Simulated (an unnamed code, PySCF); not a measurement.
Donor–acceptor adduct: BFH2 (SMILES BF) (first 4 atoms) with NH3 (SMILES N); geometry from B3LYP-D3(BJ)/def2-TZVP, rigid monomers moved along the line of their centres of mass till B1···N5 is 2.96 Å.
(charge 0, multiplicity 1):
```xyz
8

B     -0.12648    -0.37308     1.43734
F      0.93690     0.37918     0.92207
H     -1.22101     0.09350     1.20950
H     -0.02571    -1.56617     1.25309
N     -0.20526    -0.35163     4.39983
H     -0.25552     0.63179     4.65384
H      0.70194    -0.70728     4.69070
H     -0.92958    -0.85565     4.90341
```

Quantity: the interaction energy.

Interaction energies are E(AB) − E(A) − E(B) at the monomers' geometry in the complex; basis-set methods are counterpoise corrected.

Cores are frozen in the correlated methods. CBS: X⁻³ extrapolation of the correlation energy, Hartree–Fock from the larger set.

Codes used: unnamed code (Gaussian orbitals); PySCF for the dispersion terms.

Costs are ratios of core time to PBE/def2-TZVPPD (roughly 3 s), for whole runs (searches for the state included, and forces where a run took them) on one shared machine, so rough; each difference counts from -334.0 meV (MP2/CBS(aug-cc-pVDZ, aug-cc-pVTZ) + ΔCCSD(T)/aug-cc-pVDZ, a level with limits of its own).

```json
[
 {"level": "PBE/def2-TZVPPD", "basis functions": "199", "cost": "×1", "difference (meV)": "-25.3"},
 {"level": "PBE-D3(BJ)/def2-TZVPPD", "basis functions": "199", "cost": "×1", "difference (meV)": "-51.2"},
 {"level": "PBE0/def2-TZVPPD", "basis functions": "199", "cost": "×1", "difference (meV)": "-10.6"},
 {"level": "PBE0-D3(BJ)/def2-TZVPPD", "basis functions": "199", "cost": "×1", "difference (meV)": "-35.2"},
 {"level": "B3LYP/def2-TZVPPD", "basis functions": "199", "cost": "×2", "difference (meV)": "15.3"},
 {"level": "B3LYP-D3(BJ)/def2-TZVPPD", "basis functions": "199", "cost": "×2", "difference (meV)": "-25.1"},
 {"level": "r2SCAN/def2-TZVPPD", "basis functions": "199", "cost": "×2", "difference (meV)": "-36.8"},
 {"level": "r2SCAN-D3(BJ)/def2-TZVPPD", "basis functions": "199", "cost": "×2", "difference (meV)": "-47.3"},
 {"level": "wB97X-V/def2-TZVPPD", "basis functions": "199", "cost": "×3", "difference (meV)": "-17.0"},
 {"level": "MP2/aug-cc-pVTZ", "basis functions": "253", "cost": "×3", "difference (meV)": "-1.4"},
 {"level": "wB97M-V/def2-TZVPPD", "basis functions": "199", "cost": "×4", "difference (meV)": "-18.8"},
 {"level": "CCSD(T)/aug-cc-pVDZ", "basis functions": "114", "cost": "×5", "difference (meV)": "7.2"}
]
```

The cheapest listed level whose difference stays within 10.8 meV: PBE0/def2-TZVPPD (-10.6 meV, cost ×1).

The unnamed code is a program for electronic structure.
